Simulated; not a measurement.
Reactions of `[SiH3]B[SiH2]Cl`.

Gas-phase electronic energies from the program, PBE0-D4/def2-TZVP geometries. CCSD(T)/CBS is the MP2 limit (def2-TZVPP, def2-QZVPP) plus CCSD(T) − MP2 in def2-TZVPP, frozen cores. This one scheme is used for every species. DFT in def2-TZVPP. def2 core potentials past Kr. For Ga, I outer-core shells are correlated without core-valence functions, which leaves a few kJ/mol of doubt a bond. Scalar relativity is left out up to krypton. Each species was taken in one conformer, which may not be the lowest. Close contacts that the SMILES don't draw, and that count in the energies: H···B 1.28 Å in `B[SiH2]CB[SiH3]`.

```csv
reaction,PBE0-D4 (kcal/mol)
`[SiH3]B[SiH2]Cl` + SiH₄ → `[SiH3]B[SiH2][SiH3]` + HCl,16.7
`[SiH3]B[SiH2]Cl` + `C[NH][AlH][OH]` → `C[NH][AlH][O][SiH3]` + `B[SiH2]Cl`,-25.4
`[SiH3]B[SiH2]Cl` + `BN=CO` → `B[SiH2]Cl` + `B/N=C(/O)[SiH3]`,2.3
`[SiH3]B[SiH2]Cl` + `[SiH3][SiH2]I` → `Cl[SiH2]I` + `[SiH3]B[SiH2][SiH3]`,-2.2
`[SiH3]B[SiH2]Cl` + `[CH3][AlH][NH][SiH2]C` → `[CH3][AlH][NH][SiH2]Cl` + `C[SiH2]B[SiH3]`,-3.3
`[SiH3]B[SiH2]Cl` + `[SiH3][SiH3]` → `[SiH3]B[SiH2][SiH3]` + `[SiH3]Cl`,-2.4
`[SiH3]B[SiH2]Cl` + `FBCF` → `FB[SiH2]Cl` + `FBC[SiH3]`,-60.8
`[SiH3]B[SiH2]Cl` + `B[SiH2][CH2][AlH][CH3]` → `B[SiH2]CB[SiH3]` + `[CH3][AlH][SiH2]Cl`,-25.2
`[SiH3]B[SiH2]Cl` + `F[Si]1([SiH3])[CH2][AlH]1` → `[SiH3]B[SiH2][SiH3]` + `F[Si]1(Cl)[CH2][AlH]1`,-5.4
`[SiH3]B[SiH2]Cl` + `C=C[NH][GaH2]` → `[SiH3][BH][GaH2]` + `C=CN[SiH2]Cl`,-2.6
```

Give the CCSD(T)/CBS values in the same order. (An estimate is asked.)

The program gave: 19.6, -29.0, -0.1, -1.3, -3.1, -2.1, -63.3, -17.1, -4.7, -2.8 kcal/mol.

Largest T1 diagnostic: 0.015, for `BN=CO`.

Wall-clock times of runs on species here (2 to 15 atoms): PBE0-D4/def2-TZVPP single point (27 runs), 0.2 to 9.6 s each; MP2/def2-QZVPP single point (24 runs), 6 to 59 s each; PBE0-D4/def2-TZVP relaxation (27 runs), 0.65 s to 7.7 min each; CCSD(T)/def2-TZVPP single point (27 runs), 0.25 s to 20 min each. They ran on 2 to 4 threads of various AMD EPYC, Arm Neoverse and Intel Xeon processors (where recorded). Some hosts were shared with other jobs. The program was a development build.
